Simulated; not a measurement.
cis-[FeBr2(acac)2]- (C10H14Br2FeO4⁻), relaxed as a sextet with UKS PBE-D4/def2-SVP, starting from the GFN2-xTB geometry. Force threshold 0.03 eV/Å.

Another isomer (sextet) lies 0.08 eV lower at PBE0-D4/def2-TZVP; other spin states weren't run for this one.

Start:

```xyz
31

Br    1.757    2.701   -2.865
Br    4.116    1.086   -0.434
C    -0.967   -0.448   -1.284
C    -2.436   -0.487   -0.884
C    -0.328   -1.676   -1.509
C     1.028   -1.783   -1.833
C     1.585   -3.190   -1.999
C     0.021    2.450    1.246
C    -0.791    3.683    1.614
C    -0.339    1.248    1.861
C     0.297    0.027    1.588
C    -0.214   -1.203    2.330
Fe    1.881    1.215   -1.076
O    -0.426    0.671   -1.371
O     1.817   -0.826   -1.995
O     0.949    2.597    0.418
O     1.254   -0.128    0.807
H    -2.903   -1.427   -1.164
H    -2.500   -0.361    0.196
H    -2.960    0.345   -1.352
H    -0.899   -2.586   -1.395
H     0.961   -3.771   -2.674
H     1.605   -3.684   -1.029
H     2.599   -3.135   -2.387
H    -0.869    3.781    2.695
H    -0.317    4.567    1.196
H    -1.792    3.588    1.198
H    -1.162    1.258    2.560
H    -1.266   -1.105    2.585
H     0.361   -1.323    3.248
H    -0.061   -2.083    1.711
```

```json
{"step": "1", "energy (eV)": "-193189.6223", "largest force component (eV/Å)": "2.015", "SCF passes": "42"}
{"step": "2", "energy (eV)": "-193190.2242", "largest force component (eV/Å)": "0.813", "SCF passes": "31"}
{"step": "3", "energy (eV)": "-193190.3446", "largest force component (eV/Å)": "0.363", "SCF passes": "32"}
{"step": "4", "energy (eV)": "-193190.3667", "largest force component (eV/Å)": "0.297", "SCF passes": "28"}
{"step": "5", "energy (eV)": "-193190.3875", "largest force component (eV/Å)": "0.093", "SCF passes": "26"}
{"step": "6", "energy (eV)": "-193190.4044", "largest force component (eV/Å)": "0.105", "SCF passes": "29"}
{"step": "7", "energy (eV)": "-193190.4164", "largest force component (eV/Å)": "0.144", "SCF passes": "27"}
{"step": "8", "energy (eV)": "-193190.4272", "largest force component (eV/Å)": "0.248", "SCF passes": "27"}
{"step": "9", "energy (eV)": "-193190.4349", "largest force component (eV/Å)": "0.159", "SCF passes": "25"}
{"step": "10", "energy (eV)": "-193190.4425", "largest force component (eV/Å)": "0.146", "SCF passes": "24"}
{"step": "11", "energy (eV)": "-193190.4452", "largest force component (eV/Å)": "0.251", "SCF passes": "23"}
{"step": "12", "energy (eV)": "-193190.4519", "largest force component (eV/Å)": "0.103", "SCF passes": "25"}
{"step": "13", "energy (eV)": "-193190.4531", "largest force component (eV/Å)": "0.110", "SCF passes": "24"}
{"step": "14", "energy (eV)": "-193190.4570", "largest force component (eV/Å)": "0.074", "SCF passes": "25"}
{"step": "15", "energy (eV)": "-193190.4588", "largest force component (eV/Å)": "0.114", "SCF passes": "24"}
{"step": "16", "energy (eV)": "-193190.4608", "largest force component (eV/Å)": "0.066", "SCF passes": "25"}
{"step": "17", "energy (eV)": "-193190.4620", "largest force component (eV/Å)": "0.050", "SCF passes": "25"}
{"step": "18", "energy (eV)": "-193190.4630", "largest force component (eV/Å)": "0.033", "SCF passes": "24"}
{"step": "19", "energy (eV)": "-193190.4634", "largest force component (eV/Å)": "0.057", "SCF passes": "24"}
{"step": "20", "energy (eV)": "-193190.4636", "largest force component (eV/Å)": "0.038", "SCF passes": "17"}
{"step": "21", "energy (eV)": "-193190.4639", "largest force component (eV/Å)": "0.033", "SCF passes": "25"}
{"step": "22", "energy (eV)": "-193190.4640", "largest force component (eV/Å)": "0.015", "SCF passes": "25"}
```

Force components are those of the run's own axes.

End:

```xyz
31

Br    1.644    2.270   -2.955
Br    3.877    1.257   -0.055
C    -1.061   -0.520   -1.358
C    -2.581   -0.548   -1.250
C    -0.370   -1.732   -1.629
C     1.030   -1.807   -1.812
C     1.658   -3.144   -2.177
C    -0.020    2.453    1.258
C    -0.684    3.768    1.637
C    -0.323    1.290    2.004
C     0.296    0.031    1.778
C    -0.053   -1.136    2.693
Fe    1.582    1.009   -0.860
O    -0.523    0.611   -1.189
O     1.850   -0.841   -1.706
O     0.781    2.521    0.275
O     1.131   -0.224    0.864
H    -3.019   -1.545   -1.455
H    -2.868   -0.223   -0.228
H    -3.009    0.196   -1.952
H    -0.961   -2.649   -1.765
H     0.915   -3.954   -2.306
H     2.379   -3.427   -1.382
H     2.245   -3.028   -3.111
H    -1.343    3.685    2.523
H     0.099    4.531    1.827
H    -1.275    4.130    0.770
H    -1.029    1.380    2.842
H    -0.774   -0.869    3.490
H     0.878   -1.528    3.154
H    -0.472   -1.957    2.075
```

By distances, no bond broke or formed. The bond that changes most is Fe13–O17, from 2.40 to 2.17 Å (atoms count from 1).

No frequencies were taken in this run, so the end may be a saddle point.

Hardware: 2 threads of AMD EPYC 7R13 on a shared host and a share (18 GiB) of an NVIDIA H100 80GB HBM3. Wall time 91 s, peak host memory 1.1 GiB.
